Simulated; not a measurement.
Sn, 50 electrons, occupied as [Kr] 4d10 5s2 5p2 (the NIST ground configuration).

All-electron calculation, Dirac Kohn-Sham, PBEsol, spin-unpolarised, spherical densities, finite nucleus; open shells fill j = l - 1/2 first; Fermi nuclear charge, rms radius 4.6519 fm. Program: a radial shooting solver on a logarithmic mesh with Libxc functionals.

Energy parts (eV):
| part | energy |
|---|---|
| total | -168060.539 |
| kinetic | 176940.453 |
| electron-nucleus | -408048.562 |
| Hartree | 67467.899 |
| exchange-correlation | -4420.329 |

Orbitals (lengths in bohr, moments of r in powers of bohr; r(max) is where P^2 peaks; r(90%) holds 90 % of the orbital's charge):
[
 {"orbital": "1s1/2", "occ.": "2", "eigenvalue (eV)": "-28977.70", "r(max)": "0.01878", "r(90%)": "0.0522", "<r>": "0.02907", "small-component weight": "3.37e-02"},
 {"orbital": "2s1/2", "occ.": "2", "eigenvalue (eV)": "-4373.316", "r(max)": "0.1063", "r(90%)": "0.194", "<r>": "0.1252", "small-component weight": "7.13e-03"},
 {"orbital": "2p1/2", "occ.": "2", "eigenvalue (eV)": "-4085.764", "r(max)": "0.08181", "r(90%)": "0.173", "<r>": "0.1058", "small-component weight": "7.16e-03"},
 {"orbital": "2p3/2", "occ.": "4", "eigenvalue (eV)": "-3855.317", "r(max)": "0.08633", "r(90%)": "0.181", "<r>": "0.1112", "small-component weight": "6.83e-03"},
 {"orbital": "3s1/2", "occ.": "2", "eigenvalue (eV)": "-843.4468", "r(max)": "0.3079", "r(90%)": "0.500", "<r>": "0.3393", "small-component weight": "2.06e-03"},
 {"orbital": "3p1/2", "occ.": "2", "eigenvalue (eV)": "-726.5917", "r(max)": "0.2942", "r(90%)": "0.497", "<r>": "0.3300", "small-component weight": "2.01e-03"},
 {"orbital": "3p3/2", "occ.": "4", "eigenvalue (eV)": "-684.5141", "r(max)": "0.3045", "r(90%)": "0.513", "<r>": "0.3413", "small-component weight": "1.92e-03"},
 {"orbital": "3d3/2", "occ.": "4", "eigenvalue (eV)": "-477.7486", "r(max)": "0.2493", "r(90%)": "0.493", "<r>": "0.3126", "small-component weight": "1.80e-03"},
 {"orbital": "3d5/2", "occ.": "6", "eigenvalue (eV)": "-469.0594", "r(max)": "0.2522", "r(90%)": "0.498", "<r>": "0.3162", "small-component weight": "1.78e-03"},
 {"orbital": "4s1/2", "occ.": "2", "eigenvalue (eV)": "-133.2890", "r(max)": "0.7457", "r(90%)": "1.19", "<r>": "0.8186", "small-component weight": "5.57e-04"},
 {"orbital": "4p1/2", "occ.": "2", "eigenvalue (eV)": "-94.4169", "r(max)": "0.7716", "r(90%)": "1.27", "<r>": "0.8657", "small-component weight": "4.97e-04"},
 {"orbital": "4p3/2", "occ.": "4", "eigenvalue (eV)": "-86.8203", "r(max)": "0.7964", "r(90%)": "1.32", "<r>": "0.8957", "small-component weight": "4.69e-04"},
 {"orbital": "4d3/2", "occ.": "4", "eigenvalue (eV)": "-26.0646", "r(max)": "0.8817", "r(90%)": "1.70", "<r>": "1.092", "small-component weight": "3.22e-04"},
 {"orbital": "4d5/2", "occ.": "6", "eigenvalue (eV)": "-25.0218", "r(max)": "0.8915", "r(90%)": "1.73", "<r>": "1.107", "small-component weight": "3.14e-04"},
 {"orbital": "5s1/2", "occ.": "2", "eigenvalue (eV)": "-10.3646", "r(max)": "2.016", "r(90%)": "3.57", "<r>": "2.401", "small-component weight": "7.12e-05"},
 {"orbital": "5p1/2", "occ.": "2", "eigenvalue (eV)": "-3.8478", "r(max)": "2.488", "r(90%)": "4.85", "<r>": "3.148", "small-component weight": "4.01e-05"},
 {"orbital": "5p3/2", "occ.": "0", "eigenvalue (eV)": "-3.4035", "r(max)": "2.606", "r(90%)": "5.11", "<r>": "3.306", "small-component weight": "3.62e-05"}
]

The highest occupied level is 5p1/2 at -3.848 eV. For comparison, the ionisation energy in NIST's Atomic Spectra Database is 7.344 eV (measured). In exact Kohn-Sham theory the highest level is minus the ionisation energy, but local and semilocal functionals leave it too shallow, through self-interaction and a potential that decays too fast; potentials with the right tail come closer.

Beside tabulated values, note that spin-unpolarised runs miss the spin-polarisation part of the exchange energy of open shells.

The run behind this took 0.12 s on one thread of Arm Neoverse V2. The host was shared with other jobs, which can slow a run.
